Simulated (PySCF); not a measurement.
Cards and structures have been mixed up. Pair them.

Structures:
1. `C[CH]([GeH2][CH](C)C)C`
2. `c1c(C)pc(o1)C(OC)=O`
3. `[NH2][GeH2][S][SiH3]`
4. `C=[CH][Ge@@H]([CH3])[CH2][GeH3]`

Card P (geometry PBE0-D3(BJ)/def2-SVP):
* Rotational constants A, B, C: 4.376, 1.733, 1.342 GHz
* Static isotropic polarisability (PBE0/def2-SVPD): 89.3 au
* Lowest triplet excitation (Tamm–Dancoff) (TDA PBE0/def2-SVPD): 5.35 eV
* Lowest singlet excitation (TDDFT PBE0/def2-SVPD): 5.77 eV (215 nm, f = 0.013)
* Strongest line among the 10 lowest singlet transitions (TDDFT PBE0/def2-SVPD): S10 at 7.36 eV (168 nm, f = 0.057)
* Vertical ionisation energy (ΔSCF PBE0/def2-SVPD): 9.15 eV

Card Q (geometry PBE0-D3(BJ)/def2-SVP):
- Rotational constants A, B, C: 3.104, 0.681, 0.562 GHz
- Static isotropic polarisability (CAM-B3LYP/def2-SVPD): 107.2 au
- Dipole moment (CAM-B3LYP/def2-SVPD): 2.41 D
- Lowest triplet excitation (Tamm–Dancoff) (TDA CAM-B3LYP/def2-SVPD): 2.84 eV
- 13C chemical shifts (computed TMS as zero) by class (GIAO HF/pcSseg-1): 197.9 (1 C), 166.5 (1 C), 158.1 (1 C), 143.4 (1 C), 48.9 (1 C), 12.6 (1 C) ppm
- Strongest line among the 10 lowest singlet transitions (TDDFT CAM-B3LYP/def2-SVPD): S1 at 4.71 eV (263 nm, f = 0.267)

Card R (geometry PBE0-D3(BJ)/def2-SVP):
- Rotational constants A, B, C: 3.022, 1.072, 0.926 GHz
- Static isotropic polarisability (CAM-B3LYP/def2-SVPD): 106.6 au
- Lowest triplet excitation (Tamm–Dancoff) (TDA CAM-B3LYP/def2-SVPD): 7.05 eV
- Point group: C2
- 13C chemical shifts (computed TMS as zero) by class (GIAO B3LYP/pcSseg-1 (pcSseg-2 on Ge)): 22.0 (4 C), 17.8 (2 C) ppm

Card S (geometry PBE0-D3(BJ)/def2-SVP):
* Rotational constants A, B, C: 2.316, 0.780, 0.620 GHz
* Static isotropic polarisability (wB97X-D/def2-SVPD): 111.3 au
* Lowest triplet excitation (Tamm–Dancoff) (TDA wB97X-D/def2-SVPD): 4.40 eV
* HOMO energy (wB97X-D/def2-SVPD): -9.46 eV
* Lowest singlet excitation (TDDFT wB97X-D/def2-SVPD): 6.60 eV (188 nm, f = 0.006)
* Dipole moment (wB97X-D/def2-SVPD): 1.04 D

All species are isolated and taken at one optimised geometry, non-relativistic unless stated. Electronic properties by PySCF. NMR classes are plain means over equivalent atoms (diastereotopic ones count apart unless rotation or inversion swaps them), as if these changed places fast.

Which card belongs to which structure?

P = 3, Q = 2, R = 1, S = 4. What ties each card to its structure:
- 1 (card R), C6H16Ge, monoisotopic mass 162.0 u, 7 heavy atoms: 6 C in 2 classes; point group C2; the least shielded carbon (22.0 ppm) is a carbon bonded to C and 3 H; an asymmetric top with C = 0.926 GHz; polarisability 106.6 au for 84 electrons. NMR values of atoms bound to Ge lack the spin–orbit term that these neighbours bring.
- 2 (card Q), C6H7O3P, monoisotopic mass 158.0 u, 10 heavy atoms: 6 C in 6 classes; the least shielded carbon (197.9 ppm) is a substituted aromatic carbon; an asymmetric top with C = 0.562 GHz, the lowest such constant on the cards; polarisability 107.2 au for 82 electrons; dipole 2.41 D.
- 3 (card P), GeH7NSSi, monoisotopic mass 154.9 u, 4 heavy atoms: an asymmetric top with C = 1.342 GHz, the highest such constant on the cards; polarisability 89.3 au for 76 electrons.
- 4 (card S), C4H12Ge2, monoisotopic mass 207.9 u, 6 heavy atoms: an asymmetric top with C = 0.620 GHz; polarisability 111.3 au for 100 electrons; dipole 1.04 D.

Wall time of the runs: HF/pcSseg-1 NMR shielding (17 atoms), 18 s on one thread; B3LYP/pcSseg-1 Ge:pcSseg-2 NMR shielding (23 atoms), 27 s on 2 threads; PBE0-D3(BJ)/def2-SVP geometry optimisation (4 runs, 11 to 23 atoms), 2.2 to 3.2 min each on 1 to 2 threads; TDDFT PBE0/def2-SVPD (11 atoms), 3.2 min on one thread; TDDFT CAM-B3LYP/def2-SVPD (2 runs, 17 to 23 atoms), 76 s to 5.8 min each on 1 to 2 threads; TDDFT wB97X-D/def2-SVPD (18 atoms), 7.1 min on one thread. They ran on various AMD EPYC, Arm Neoverse and Intel Xeon processors. Each time covers all that its run computed. The hosts were shared with other jobs.
